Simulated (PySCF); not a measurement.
Ionisation energy of Bh⁹⁸⁺ by level of theory

Bh⁹⁸⁺ [He] 2s2 2p5 (2P) → Bh⁹⁹⁺ [He] 2s2 2p4 (3P), as a difference of total energies. Calculation: PySCF 2.14, in an uncontracted even-tempered set (17 s from 97 bohr⁻², ratio 2.2; 14 p from 130 bohr⁻², ratio 2.2; 5 d from 480 bohr⁻², ratio 2.4; 5 f from 710 bohr⁻², ratio 2.4; 4 g from 1100 bohr⁻², ratio 2.4); scalar relativity by spin-free X2C-1e. Correlated levels: nothing frozen; virtual orbitals above 40 to 60 times the deepest correlated orbital energy dropped. The calculations carry no spin-orbit coupling.

```csv
method,ionisation energy (eV)
UHF,38024.0
LDA,38012.0
PBE,38022.4
PBE0,38023.3
r2SCAN,38032.6
M06-L,38030.8
B2PLYP,38025.5
MP2 (all electrons),38026.2
SCS-MP2 (all electrons),38026.2
```

**Question.** How much does correlation contribute at MP2 (all electrons)?

**Answer.** 38026.2 − (38024.0) = 2.2 eV, measured against UHF.

Spin-orbit coupling is strong in these open shells (close to jj coupling). The scalar numbers leave it out and a first-order estimate fails, so it can dominate the gap to the real levels.

For this ion Breit and QED terms and the two-electron picture change, all absent here, outweigh the differences among the correlated methods.

For comparison: 35700 ± 500 eV (theoretical estimate listed by NIST; NIST Atomic Spectra Database, ionization energies).
